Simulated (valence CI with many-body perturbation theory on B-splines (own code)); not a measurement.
The numbers below are computed, except where a source is named.
Level structure of Ac38+

Level of theory: valence CI with perturbative core correlation (CI+MBPT): five valence electrons over a frozen Dirac-Fock core [Kr] 4d10, radial functions for each j: 7 s, 7 p, 7 d, 7 f, 4 g, 2 h, with the one-electron correlation potential Σ1 (screened to all orders), the two-electron term Σ2, the three-electron term Σ3, Breit, model QED; selected single and double excitations, second order for the rest, scaled by the run's own slope (own B-spline code, finite nucleus).

The last digits are not significant, and no measured levels were compared; by estimate large intervals hold to a few tenths of a per cent, small ones and those within an open d or f shell to about a per cent. Among the levels kept, up to 950 cm⁻¹ of a level comes from second order outside the variational space, and about a tenth of that is noise between levels of different J, which matters for small intervals. Only levels of the ground parity were solved; by the run's estimate the other parity begins above the list, which can be wrong where configurations are misplaced.

Levels 136 to 180 of 194, with energies above the lowest level, (4f5/2^5) J=5/2. "Leading %" is the weight of the configuration and term that name the level; weights of strongly mixed levels are sums over their largest components and can fall short. In the jj column 3d3/2^4 stands for four electrons in 3d with j = 3/2.

```csv
No.,Configuration,Term,J,E (eV),Leading %,Leading jj,g
136,4f5,2I°,13/2,50.025,50,4f5/2 4f7/2^4 (84 %),1.074
137,4f5,2H°,9/2,50.133,38,4f5/2^2 4f7/2^3 (35 %),0.997
138,4f5,2I°,11/2,50.173,28,4f5/2^2 4f7/2^3 (53 %),1.065
139,4f5,2K°,15/2,50.414,50,4f5/2 4f7/2^4 (79 %),1.036
140,4f5,2F°,7/2,50.479,51,4f5/2 4f7/2^4 (74 %),1.088
141,4f5,2D°,3/2,50.498,23,4f5/2 4f7/2^4 (64 %),1.151
142,4f5,4D°,1/2,51.178,60,4f5/2^2 4f7/2^3 (81 %),0.330
143,4f5,2F°,7/2,51.620,52,4f5/2^2 4f7/2^3 (61 %),1.139
144,4f5,4P°,3/2,51.759,23,4f5/2^2 4f7/2^3 (60 %),1.234
145,4f5,2H°,9/2,51.901,43,4f5/2 4f7/2^4 (60 %),1.026
146,4f5,2K°,13/2,51.929,48,4f5/2^2 4f7/2^3 (86 %),1.017
147,4f5,4I°,15/2,52.210,42,4f5/2^2 4f7/2^3 (69 %),1.071
148,4f5,4I°,11/2,52.407,39,4f5/2^2 4f7/2^3 (56 %),1.042
149,4f5,2F°,5/2,52.434,53,4f5/2 4f7/2^4 (81 %),0.967
150,4f5,2G°,9/2,52.680,26,4f5/2 4f7/2^4 (44 %),1.060
151,4f5,4D°,5/2,52.871,28,4f5/2^2 4f7/2^3 (64 %),1.114
152,4f5,2P°,3/2,53.109,33,4f5/2 4f7/2^4 (66 %),1.122
153,4f5,2G°,7/2,53.118,51,4f5/2^2 4f7/2^3 (82 %),0.980
154,4f5,2I°,13/2,53.569,56,4f5/2 4f7/2^4 (50 %),1.056
155,4f5,2I°,11/2,54.364,49,4f5/2^2 4f7/2^3 (87 %),1.079
156,4f5,4F°,5/2,54.506,46,4f5/2^2 4f7/2^3 (59 %),1.010
157,4f5,2H°,9/2,54.661,60,4f5/2^2 4f7/2^3 (77 %),0.974
158,4f5,2G°,7/2,55.020,45,4f5/2 4f7/2^4 (56 %),1.009
159,4f5,2D°,3/2,55.076,36,4f5/2^2 4f7/2^3 (50 %),1.001
160,4f5,2H°,11/2,55.777,43,4f5/2 4f7/2^4 (78 %),1.040
161,4f5,2L°,15/2,57.348,36,4f7/2^5 (52 %),1.050
162,4f5,2F°,5/2,57.381,33,4f5/2 4f7/2^4 (46 %),1.005
163,4f5,4I°,13/2,57.987,43,4f5/2 4f7/2^4 (59 %),1.055
164,4f5,4G°,7/2,58.107,27,4f5/2^2 4f7/2^3 (78 %),1.069
165,4f5,2H°,11/2,58.391,54,4f5/2 4f7/2^4 (70 %),1.041
166,4f5,2D°,5/2,58.654,38,4f5/2 4f7/2^4 (44 %),1.007
167,4f5,2G°,7/2,58.697,35,4f5/2 4f7/2^4 (72 %),1.097
168,4f5,2P°,3/2,59.534,42,4f5/2 4f7/2^4 (53 %),1.105
169,4f5,2P°,1/2,59.632,73,4f5/2^2 4f7/2^3 (50 %),0.542
170,4f5,2G°,9/2,59.892,40,4f5/2 4f7/2^4 (52 %),1.084
171,4f5,2K°,15/2,60.481,66,4f5/2^2 4f7/2^3 (68 %),1.074
172,4f5,2L°,17/2,60.893,64,4f5/2 4f7/2^4 (88 %),1.041
173,4f5,2G°,9/2,61.035,47,4f5/2 4f7/2^4 (57 %),1.107
174,4f5,2I°,13/2,61.487,57,4f5/2 4f7/2^4 (88 %),1.053
175,4f5,4G°,7/2,61.650,27,4f5/2 4f7/2^4 (52 %),1.094
176,4f5,2H°,9/2,61.660,45,4f5/2^2 4f7/2^3 (45 %),1.004
177,4f5,2D°,3/2,62.155,36,4f7/2^5 (54 %),1.166
178,4f5,2H°,11/2,62.179,40,4f5/2^2 4f7/2^3 (52 %),1.082
179,4f5,4G°,9/2,63.035,41,4f5/2 4f7/2^4 (52 %),1.098
180,4f5,2K°,15/2,63.170,63,4f5/2 4f7/2^4 (80 %),1.065
```

Where two levels of one J and parity lie close, their mixing, g and order are uncertain.

The calculation behind this took 5.4 min on one thread of Intel Xeon at 2.3 GHz. The host was shared with other jobs, which can slow a run.
